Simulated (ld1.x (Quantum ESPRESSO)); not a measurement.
Np (Z = 93): one change to a TM potential, before and after

* Element: neptunium (Np)
* Generator: ld1.x (Quantum ESPRESSO) 7.5
* Type: norm-conserving Troullier–Martins (Kleinman–Bylander form)
* Functional: LDA (PZ)
* Relativity: scalar-relativistic
* Frozen core: [Rn]
* Valence charge: 7
* Reference configuration: 5f4 6d1 7s1.75 7p0.25
* Partial waves: 7p (bound): rc 4.20 bohr; 6d (bound): rc 3.00 bohr; 5f (bound): rc 1.25 bohr; 7s (bound): rc 2.45 bohr
* Local potential: the s channel
* Core correction: none

All-electron outer shells of the reference configuration (LDA (PZ), scalar-relativistic, ld1.x):

```csv
shell,level (eV),outermost node (bohr),outermost maximum (bohr)
6s,-50.56,0.76,1.31
6p,-24.50,0.87,1.58
5f,-4.78,0.43,1.02
7s,-4.72,1.71,3.38
6d,-2.72,1.05,2.35
7p,-1.41,2.17,4.85
```

Change: wave 7p (bound): rc 4.20 bohr becomes 7p (bound): rc 3.42 bohr.

Cutoffs: the cutoffs (Ry, on a coarse ladder) from which the occupation-weighted sum of valence levels, in a spherical-Bessel basis at the reference potential, stays within 10 and 1 mRy of its value at 400 Ry; they do not see the model core or the augmentation charge, which bear on the density cutoff. Errors are all-electron minus pseudo energies relative to the spin-unpolarised reference configuration.

What does the change do?

The potential gets neither clearly harder nor softer (140 Ry and 160 Ry → 140 Ry and 160 Ry); a bound ghost appears in p, which as a rule spoils a file; the number of tests with a reliable result goes from 9 to 8; of the 8 tests that both files solve, the error grows in 4 and shrinks in 0 by more than 15 % and 0.3 meV (median size 33.1 → 47.5 meV). That the errors move this way runs against the usual rule that smaller radii transfer better.

```tsv
quantity	base	changed
cutoff, loose	140 Ry	140 Ry
cutoff, tight	160 Ry	160 Ry
loose cutoff by channel (10 mRy a level)	p 6 Ry, d 8 Ry, f 110 Ry, s 12 Ry	p 8 Ry, d 8 Ry, f 110 Ry, s 12 Ry
bound ghosts	none	p
tests with a reliable result	9 of 9	8 of 9
error for 5f4 6d1 7s2 7p0, meV [ΔE -0.82 eV]	+1.0	+1.3
error for 5f4 6d1 7s1 7p0, meV [ΔE 6.23 eV]	+14	+14
error for 5f4 6d1 7s0 7p0, meV [ΔE 18.78 eV]	+97	+94
error for 5f4 6d1 7s0 7p2, meV [ΔE 6.18 eV]	+9.7	+37
error for 5f4 6d0 7s2 7p1, meV [ΔE 0.82 eV]	+32	+41
error for 5f4 6d1 7s0 7p1, meV [ΔE 10.47 eV]	+34	+54
error for 5f4 6d1 7s1.75 7p0.25 (spin-polarised), meV [ΔE -2.39 eV]	+5981	+5988
error for 5f4 6d1 7s2 7p0 (spin-polarised), meV [ΔE -3.08 eV]	+5911	+5913
```

 A true bound ghost makes a file unfit for plane-wave use even where its test errors are small: the radial tests pick states by their node count and pass the ghost by.

Of two timed runs behind this, the shorter needed 2.4 s of wall time and the longer 3.3 s, on one thread (processor not recorded).
